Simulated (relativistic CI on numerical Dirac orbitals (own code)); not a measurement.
# Line list: Electric-dipole lines, Bh XXXI

These numbers are calculated, not measured: Dirac-Coulomb-Breit CI, orbitals from a KLI potential per configuration, model QED (radiative potential, 1s self-energy scaled to tabulated hydrogen-like ionisation energies), unscaled Slater integrals (own radial code, finite nucleus).

CI space (outside the closed core [Kr] 4d10): 4f14.5s2.5p6.5d9, 4f14.5s2.5p6.5d8.5f, 4f14.5s2.5p5.5d10, 4f14.5s2.5p6.5d8.6s, 4f14.5s2.5p6.5d8.5g, 4f14.5s2.5p5.5d9.5f, 4f14.5s.5p6.5d10, 4f14.5s2.5p6.5d8.6p, 4f14.5s2.5p6.5d7.5f.6s, 4f14.5s2.5p5.5d9.5g, 4f14.5s.5p6.5d9.5f, 4f14.5s2.5p6.5d7.6s.6p, 4f14.5s2.5p6.5d8.6d, 4f14.5s2.5p5.5d9.6s, 4f14.5s2.5p6.5d7.5f.5g, 4f14.5s2.5p6.5d8.7s, 4f14.5s2.5p6.5d8.6f, 4f14.5s2.5p6.5d8.7p, 4f13.5s2.5p6.5d10, 4f14.5p6.5d10.5f, 4f14.5p6.5d10.6p, 4f14.5s2.5p6.5d7.6s2, 4f14.5s2.5p6.5d6.5f.6s2, 4f14.5s2.5p6.5d6.5g.6s2, 4f14.5s2.5p5.5d7.5f.6s2, 4f14.5p6.5d10.6s, 4f14.5p5.5d10.5f.6s. Double excitations out of closed p, d and f shells are left out; levels of such configurations are missing from the list, as are those of other unlisted configurations, and high levels can miss mixing partners.

```
λ vac (Å)                              Lower                              Upper   A (s⁻¹)  E lower (eV)  E upper (eV)
   36.961        4f14.5s2.5p6.5d9 2D_3/2 [2]    4f14.5s2.5p5.5d10 2P°_1/2 [153]  1.01e+13        27.716       363.157
   44.325        4f14.5s2.5p6.5d9 2D_5/2 [1]  4f14.5s2.5p6.5d8.6p 2F°_7/2 [113]  2.13e+12         0.000       279.719
   44.356        4f14.5s2.5p6.5d9 2D_5/2 [1]  4f14.5s2.5p6.5d8.6p 2P°_3/2 [112]  2.02e+12         0.000       279.523
   44.611        4f14.5s2.5p6.5d9 2D_3/2 [2]  4f14.5s2.5p6.5d8.6p 2D°_3/2 [115]  3.09e+12        27.716       305.638
   44.655        4f14.5s2.5p6.5d9 2D_5/2 [1]  4f14.5s2.5p6.5d8.6p 2D°_5/2 [110]  1.66e+12         0.000       277.649
   51.372        4f14.5s2.5p6.5d9 2D_5/2 [1]   4f14.5s2.5p6.5d8.5f 2P°_3/2 [89]  8.53e+12         0.000       241.346
   51.429        4f14.5s2.5p6.5d9 2D_5/2 [1]   4f14.5s2.5p6.5d8.5f 2F°_7/2 [88]  8.40e+12         0.000       241.076
   51.510        4f14.5s2.5p6.5d9 2D_3/2 [2]  4f14.5s2.5p6.5d8.5f 2F°_5/2 [105]  9.14e+12        27.716       268.413
   51.876        4f14.5s2.5p6.5d9 2D_5/2 [1]   4f14.5s2.5p6.5d8.5f 2D°_5/2 [85]  7.58e+12         0.000       239.003
   52.593        4f14.5s2.5p6.5d9 2D_3/2 [2]  4f14.5s2.5p6.5d8.5f 2D°_3/2 [103]  7.19e+12        27.716       263.459
   56.713        4f14.5s2.5p6.5d9 2D_3/2 [2]   4f14.5s2.5p6.5d8.5f 2P°_1/2 [95]  3.37e+12        27.716       246.334
   59.839    4f14.5s2.5p6.5d8.5f 4D°_5/2 [4]   4f14.5s2.5p6.5d8.5g 2G_7/2 [217]  7.81e+11       175.155       382.352
   61.173  4f14.5s2.5p6.5d8.5f 4H°_11/2 [10]   4f14.5s2.5p6.5d8.5g 4G_9/2 [219]  8.48e+11       179.882       382.561
   61.465   4f14.5s2.5p6.5d8.5f 2I°_13/2 [7]  4f14.5s2.5p6.5d8.5g 2I_11/2 [202]  5.84e+11       178.542       380.257
   62.222  4f14.5s2.5p6.5d8.5f 4I°_15/2 [15]  4f14.5s2.5p5.5d9.5f 4H_13/2 [220]  1.07e+12       183.361       382.621
   62.987  4f14.5s2.5p6.5d8.5f 4H°_11/2 [10]  4f14.5s2.5p6.5d8.5g 2I_13/2 [186]  6.72e+11       179.882       376.722
   63.587   4f14.5s2.5p6.5d8.5f 2I°_13/2 [7]  4f14.5s2.5p6.5d8.5g 2K_15/2 [181]  1.02e+12       178.542       373.525
   64.688  4f14.5s2.5p6.5d8.5f 4H°_13/2 [18]  4f14.5s2.5p6.5d8.5g 4I_15/2 [184]  9.12e+11       184.790       376.455
   65.030   4f14.5s2.5p6.5d8.5f 2I°_13/2 [7]  4f14.5s2.5p5.5d9.5f 4G_11/2 [167]  6.67e+11       178.542       369.198
   65.433  4f14.5s2.5p6.5d8.5f 4I°_15/2 [15]  4f14.5s2.5p6.5d8.5g 4K_17/2 [178]  1.04e+12       183.361       372.844
```

Terms are leading LS components. Brackets give the number of a level in order of energy, since labels repeat. The list gives strong lines, with weight on those to low levels, without lines whose two gauges differ by over a factor of 2.5, among the lowest 400 of 6144 levels, so that lines to higher ones, which can be the strongest, are missing. Levels whose partners in the same complex of configurations lie outside the list can be far off, and so can their lines. Rates are taken at the computed energies, electric ones in the length gauge.

At this charge energies of transitions that change n are usually good to better than 1 %, and those within a shell (Δn = 0) to a few per cent.

(1) From the table, what is the radiative lifetime of 4f14.5s2.5p5.5d10 2P°_1/2?

Answers

(1) The listed rates from this level add up to about 1.01e+13 s⁻¹, 100 % of its decay; with all channels τ = 9.86e-14 s.

LS names give the leading component of a level, which can be under half, so a name can repeat, a term be missing and a line seem to break the LS rules.

Run time: the calculation behind this needed 14 s of wall time on one thread of Intel Xeon Platinum 8259CL (Skylake/Cascade Lake). The host was shared, so the time is rough.
